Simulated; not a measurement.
Counterpoise correction, worked out

The pair of C2H2 (SMILES C#C, atoms 1–4) and C3H9As (SMILES C[As](C)C, atoms 5–17), both closed shells, in one local arrangement (a lower one may exist), relaxed at PBE0-D4/def2-TZVP:

C1  (-0.791, 0.113, -3.056)
C2  (-0.061, -0.460, -3.814)
H3  (-1.425, 0.616, -2.361)
H4  (0.582, -0.967, -4.495)
C5  (-0.381, -1.458, 0.464)
As6  (-0.638, 0.485, 0.542)
C7  (-0.545, 0.682, 2.493)
C8  (1.214, 0.996, 0.142)
H9  (-1.276, -1.958, 0.837)
H10  (0.480, -1.765, 1.063)
H11  (-0.225, -1.753, -0.574)
H12  (0.328, 0.167, 2.898)
H13  (-0.490, 1.741, 2.748)
H14  (-1.449, 0.266, 2.942)
H15  (1.339, 2.067, 0.308)
H16  (1.421, 0.780, -0.907)
H17  (1.917, 0.448, 0.772)
(Å)

Computed with an electronic-structure code (basis: def2-TZVPPD); correlated methods freeze the cores. Filled d shells of the heavier atoms are correlated. The def2 sets are not built for correlating such inner shells, so the correlated values are less sure here.

CCSD(T) total energies in eV:

| system | geometry | basis functions | energy |
| --- | --- | --- | --- |
| pair | pair | all | -66155.94656 |
| C2H2 | as in the pair | all (partner as ghosts) | -2100.45779 |
| C3H9As | as in the pair | all (partner as ghosts) | -64055.39859 |
| C2H2 | as in the pair | its own | -2100.44280 |
| C3H9As | as in the pair | its own | -64055.38215 |
| C2H2 | free (PBE0-D4 minimum) | its own | -2100.44220 |
| C3H9As | free (PBE0-D4 minimum) | its own | -64055.38393 |

Question: Work out the interaction energy with and without the counterpoise correction, the superposition error, and the binding energy from the relaxed fragments.

Answer: Without correction: -66155.94656 − (-2100.44280) − (-64055.38215) = -0.12161 eV.
With correction (each fragment in the whole basis): -66155.94656 − (-2100.45779) − (-64055.39859) = -0.09018 eV = -2.08 kcal/mol.
The superposition error is the difference, 0.03143 eV, 26 % of the uncorrected value: each fragment borrows its partner's functions.
Deformation from the free shapes: -0.00060 eV for C2H2 and 0.00178 eV for C3H9As (a small negative value is possible, since the free shapes are minima of another method).
Binding energy from relaxed fragments: -0.09018 + (-0.00060) + 0.00178 = -0.08900 eV = -2.05 kcal/mol (electronic, without zero-point energy; negative means bound). For comparison, the corrected interaction energy by CCSD(T) at an estimated basis limit (MP2 extrapolated from triple and quadruple zeta, plus CCSD(T) − MP2 in triple zeta) is -0.104 eV; triple zeta with the correction binds less.

The T1 diagnostic stays at or below 0.013.

For scale, one of the runs: CCSD(T)/def2-TZVPPD, 426 basis functions, launched by `dft run in.yaml --threads 2 --pin off --events-out ev --progress --plain --max-ram 32768MiB --backend cuda --devices 0, --max-vram 18GiB`. Hardware: 2 CPU threads and a share of one NVIDIA H100, shared host. Wall time 20 s; peak host memory 2 GiB.
